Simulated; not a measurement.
Ge(H)(Me)2(OH) (C2H8GeO), SMILES [CH3][GeH]([CH3])[OH].

The structure is a stationary point at B3LYP-D3(BJ)/def2-SVP. Other conformers were not sampled.

Two levels are set side by side: PBE/def2-SVPD and CAM-B3LYP/def2-SVPD. Energy differences of separate SCF runs at the same geometry; the states with an electron removed or added have multiplicity 2 and 2. Differences are taken from unrounded values.

| quantity | CAM-B3LYP |
|---|---|
| vertical ionisation energy (eV) | 10.21 |
| vertical singlet–triplet gap (eV) | 6.69 |

### Question
What does PBE give, and how far is it from CAM-B3LYP? (Estimate from the structure and the level; the computed values follow.)

### Answer

| quantity | PBE | PBE minus CAM-B3LYP |
|---|---|---|
| vertical ionisation energy (eV) | 9.61 | -0.60 |
| vertical singlet–triplet gap (eV) | 6.03 | -0.67 |
